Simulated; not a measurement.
Someone proposes this structure and relaxes it. CH2Cl, start shape: T-shaped, trans Cl/H.

```xyz
4

C     -0.2822     0.0000    -0.1872
Cl    -0.2822     0.0000     1.6905
H     -0.2822     0.0000    -1.3160
H      0.8466     0.0000    -0.1872
```
Charge 0, spin multiplicity 2.

Level of theory: frozen-core CCSD(T)/def2-TZVP, unrestricted.

After 7 energy evaluations the energy has fallen by 58.1 kcal/mol and the intended bonds are there, in a shape that is trigonal planar. The end point (C2v): minimum.

Final geometry:
```xyz
4

C      0.0642     0.0000    -0.1602
Cl    -0.5677     0.0000     1.4176
H     -0.6337     0.0000    -0.9831
H      1.1372     0.0000    -0.2743
```

At the end point <S²> of the reference = 0.77. Bonds are judged by distance (1.2 times the sum of covalent radii, 1.32 for bridging hydrogen, 1.5 where pieces are held stiffly; atoms across a flat four-ring of two O, N, S or halogen bridges, and doubly bridged s-block atoms, are not joined).
